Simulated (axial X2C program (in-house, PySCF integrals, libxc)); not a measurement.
## Spin–orbit effects down a group: molecules with At (ions), CCSD

All values come from calculations with an axial X2C code built on PySCF integrals, spin-free (one-electron X2C) or two-component (2c: spin–orbit coupling with atomic mean-field Coulomb and Gaunt terms, which also bring small scalar terms), in Dyall basis sets with cores contracted in-house; open shells are unrestricted.

Basis sets: At dyall-cv3z, Be dyall-cv3z, Ca dyall-cv3z, Mg dyall-cv3z. Frozen shells (counts by l): BeAt⁺ At 5s4p3d1f, Be 1s, 8 electrons correlated; MgAt⁺ At 5s4p3d1f, Mg 2s1p, 8 electrons correlated; CaAt⁺ At 5s4p3d1f, Ca 3s2p, 8 electrons correlated. Coupled cluster in natural virtuals with an MP2 remainder. Where the outer core of a metal is frozen, bonds come out longer and ionisation energies lower.

```
molecule  spin-free state  Re (Å)  ωe (cm⁻¹)  De (eV)  2c state  Re 2c (Å)  ωe 2c (cm⁻¹)  De 2c (eV)
   BeAt⁺   M_S = 0, Λ = 0   2.167      683.0     3.22     Ω = 0      2.212         590.3        2.32
   MgAt⁺   M_S = 0, Λ = 0   2.555      349.4     2.10     Ω = 0      2.614         299.6        1.55
   CaAt⁺   M_S = 0, Λ = 0   2.843      259.3     2.66     Ω = 0      2.866         245.6        1.95
```

Q: Work out the shifts from the spin-free to the two-component result.

A: 

```tsv
molecule	2c state	ΔRe (Å)	Δωe (cm⁻¹)	ΔDe (eV)
BeAt⁺	Ω = 0	0.045	-92.7	n/a
MgAt⁺	Ω = 0	0.059	-49.8	-0.55
CaAt⁺	Ω = 0	0.023	-13.7	-0.71
```

Shifts of one unit in the last digit are rounding.

Fragments in 2c: At+ + Be, At + Mg+, At + Ca+. Each entry is the lowest single determinant of a limited PBE0 search at one distance. De goes to single-determinant-based atoms at the same level (for ions the charge split of lowest energy) and is withheld (n/a) where an atom does not fit its ground term or J level. Main or longest-lived isotopes.

Run times: 6 timed runs behind this (inputs of 2 atoms) needed 13 to 20 s of wall time each (median 16 s), on one thread of Arm Neoverse V1 or Arm Neoverse V2. The hosts were shared, so the times are rough.
